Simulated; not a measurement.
The numbers below are computed, except where a source is named.
K2+, configuration [Ne] 3s2 3p5 (the NIST ground configuration). Code: a radial shooting solver on a logarithmic mesh with Libxc functionals. Model: Dirac Kohn-Sham, PBE, spin-unpolarised, spherical densities, finite nucleus; open shells fill j = l - 1/2 first; Fermi nuclear charge, rms radius 3.4349 fm.

Unscreened Slater integrals over Kohn-Sham orbitals (hartree). Large and small components are both included.

F0(3p3/2,3p3/2): 0.66606
F2(3p3/2,3p3/2): 0.33580
F0(3p3/2,3p1/2): 0.66778
G2(3p3/2,3p1/2): 0.33655
F0(3p3/2,3s1/2): 0.69598
G1(3p3/2,3s1/2): 0.46293
F0(3p3/2,2p3/2): 0.90652
F2(3p3/2,2p3/2): 0.16537
G0(3p3/2,2p3/2): 0.065494
G2(3p3/2,2p3/2): 0.066693
F0(3p1/2,3p1/2): 0.66952
F0(3p1/2,3s1/2): 0.69794
G1(3p1/2,3s1/2): 0.46452
F0(3p1/2,2p3/2): 0.91084
G2(3p1/2,2p3/2): 0.066802
F0(3s1/2,3s1/2): 0.73031
F0(3s1/2,2p3/2): 0.97067
G1(3s1/2,2p3/2): 0.075829
F0(2p3/2,2p3/2): 2.6087
F2(2p3/2,2p3/2): 1.2171

Cost: the run behind this took 0.08 s (wall time) on one thread (processor not recorded).
